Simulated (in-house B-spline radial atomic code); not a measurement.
# Sg IV (Sg3+): [Xe] 4f14 5d10 5f14 6s2 6p5 6d3 10s1 (an excited or competing configuration)

All numbers are computed (Dirac-Hartree-Fock, average of configuration; Fermi nucleus of rms radius 5.96664 fm) with a B-spline radial code for spherical atoms, not measured.

Z_r = [3n² - l(l+1)]/(2<r>); Z_e = n√(-2ε); the last column is Slater's effective charge. Values are occupation-weighted means over j. An effective charge above Z reflects the relativistic contraction of the inner shells.

| shell | electrons | ε (eV) | <r> (bohr) | Z_r | Z_e | Slater |
| --- | --- | --- | --- | --- | --- | --- |
| 1s | 2 | -166140 | 0.01088 | 137.90 | 110.50 | 105.70 |
| 2s | 2 | -33128 | 0.04469 | 134.26 | 98.69 | 101.85 |
| 2p | 6 | -26791 | 0.04349 | 114.97 | 88.75 | 101.85 |
| 3s | 2 | -8861.5 | 0.1175 | 114.88 | 76.56 | 94.75 |
| 3p | 6 | -7108.3 | 0.1239 | 100.86 | 68.57 | 94.75 |
| 3d | 10 | -5535.1 | 0.116 | 90.49 | 60.51 | 84.85 |
| 4s | 2 | -2527.3 | 0.2527 | 94.96 | 54.52 | 78.25 |
| 4p | 6 | -1941.9 | 0.2756 | 83.46 | 47.79 | 78.25 |
| 4d | 10 | -1355.9 | 0.288 | 72.91 | 39.93 | 66.85 |
| 4f | 14 | -842.95 | 0.2761 | 65.19 | 31.48 | 55.45 |
| 5s | 2 | -663.97 | 0.5103 | 73.49 | 34.93 | 48.35 |
| 5p | 6 | -468.47 | 0.5767 | 63.29 | 29.34 | 48.35 |
| 5d | 10 | -261.72 | 0.6654 | 51.85 | 21.93 | 34.85 |
| 6s | 2 | -144.51 | 1.088 | 49.65 | 19.55 | 16.70 |
| 6p | 5 | -91.938 | 1.322 | 40.08 | 15.60 | 16.70 |
| 5f | 14 | -81.897 | 0.8499 | 37.06 | 12.27 | 23.45 |
| 6d | 3 | -43.338 | 1.869 | 27.28 | 10.71 | 6.30 |
| 10s | 1 | -6.826 | 12.04 | 12.46 | 7.08 | 4.00 |

The least bound orbital is 10s1/2 at -6.826 eV, and it is also the most diffuse (<r> = 12.04 bohr). The part-filled 6p shell lies below the filled 5f shell in orbital energy.

Spin-orbit splittings of the orbital energies (j = l + 1/2 above j = l - 1/2 when positive): 2p 7977 eV, 3p 1919 eV, 3d 347.7 eV, 4p 539.9 eV, 4d 92.5 eV, 4f 26.22 eV, 5p 145.5 eV, 5d 21.71 eV, 6p 28.27 eV, 5f 3.894 eV, 6d 1.861 eV.

For the 1s electron the small component carries 17.9 % of the norm, the zero-frequency Breit interaction raises the level by 852.3 eV, self-energy by 643.8 eV, and vacuum polarisation lowers it by 203 eV.

Run time: the run behind this took 3.3 s on one thread (processor not recorded).
